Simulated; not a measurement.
Starting geometry of a relaxation: Ga2(mu-Cl)2Cl4 (intended: bonds 8 Cl–Ga), positions of Ga2 and Cl4 exchanged; pre-relaxed with GFN2-xTB. The geometry shown is the pre-relaxed one.

```xyz
8

Ga    -0.4070    -0.4143    -1.2095
Ga     0.6938     2.3848     0.8848
Cl    -1.4393     1.0647     0.1899
Cl     0.2403    -1.3666     1.8412
Cl    -0.8449     0.1315    -3.1931
Cl     1.6123     0.4850    -0.6403
Cl     0.8386     0.1932     2.9585
Cl    -0.6939    -2.4782    -0.8317
```
Charge 0, spin multiplicity 1.

Task: Describe the outcome of relaxing it with PBE0/def2-SVP, restricted.

Result: After 15 energy evaluations the energy has fallen by 6.93 kcal/mol and it ends as a complex of Cl4Ga2 + Cl2 (closest contact Cl4···Cl8 2.8 Å). The end point (Cs): minimum.

Final geometry:
```xyz
8

Ga    -0.4448    -0.1806    -1.5111
Ga     0.6352     1.8151     1.0707
Cl    -1.6052     1.2972    -0.2513
Cl     0.3451    -1.0637     2.0130
Cl    -1.0008    -0.1580    -3.5734
Cl     1.6080     0.6877    -1.1242
Cl     0.9849    -0.3023     3.8361
Cl    -0.5224    -2.0954    -0.4599
```

Another start of this set ends 88.9 kcal/mol lower at this level (the intended structure, bonds 8 Cl–Ga; D2h). Bonds are judged by distance (1.2 times the sum of covalent radii, 1.32 for bridging hydrogen, 1.5 where pieces are held stiffly; atoms across a flat four-ring of two O, N, S or halogen bridges, and doubly bridged s-block atoms, are not joined).
